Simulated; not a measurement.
**Which method gave which barrier?**

Saddle point of CH$_{9}$ClSi$_{2}$, singlet (Si₂H₅Cl ([SiH3][SiH2][Cl]) + CH₄ → CH₈Si₂ ([CH3][SiH2][SiH3]) + HCl; bonds formed: Si1–C7, Cl2–H6; bonds broken: Si1–Cl2, H6–C7), PBE0-D4/def2-TZVP structure:

| atom | x (Å) | y (Å) | z (Å) |
| --- | --- | --- | --- |
| Si1 | -0.3774 | -0.4982 | -0.6233 |
| Cl2 | 2.2432 | -0.1415 | -0.3301 |
| H3 | 0.0452 | -1.0700 | -1.9150 |
| H4 | -1.8478 | -0.2388 | -0.7818 |
| Si5 | 0.0337 | -1.4929 | 1.4383 |
| H6 | 0.7776 | 0.9005 | -0.5533 |
| C7 | -0.1893 | 1.6483 | -0.6917 |
| H8 | 0.4723 | -0.4279 | 2.3731 |
| H9 | -1.2366 | -2.0784 | 1.9620 |
| H10 | 1.0462 | -2.5614 | 1.2917 |
| H11 | 0.5849 | 2.4253 | -0.6628 |
| H12 | -0.8608 | 1.8175 | 0.1473 |
| H13 | -0.6908 | 1.7175 | -1.6545 |

Basis: def2-TZVPP, with def2-QZVPP for the basis limit; cores frozen in the correlated methods. Extrapolation: Hartree–Fock as exp(−7.88 √X), correlation as X^−2.97. Four methods, as single points on the PBE0-D4 structures, gave these electronic barriers from the start structure: 227.1, 242.5, 261.1, 331.4 kJ/mol.

Question: The methods were, in alphabetical order, HF, MP2, PBE-D4, r2SCAN-D4. Which gave which? (A judgement: the text doesn't fix the answer.)

Answer: Computed: PBE-D4 227.1; r2SCAN-D4 242.5; MP2 261.1; HF 331.4 kJ/mol. For comparison, CCSD(T) at an estimated basis limit (MP2 extrapolated from triple and quadruple zeta, plus CCSD(T) − MP2 in triple zeta) gives 261.4 kJ/mol.

The T1 diagnostic stays at or below 0.012.

Labels in which every atom is bracketed show which atoms are joined, not bond orders.

For scale, one of the runs: CCSD(T)/def2-TZVPP, 283 basis functions, launched by `dft run in.yaml --threads 8 --pin off --events-out ev --progress --plain --max-ram 19148MiB`. Hardware: 8 CPU threads of an Intel Xeon Platinum 8488C, shared host. Wall time 76 s; peak host memory 7.6 GiB.
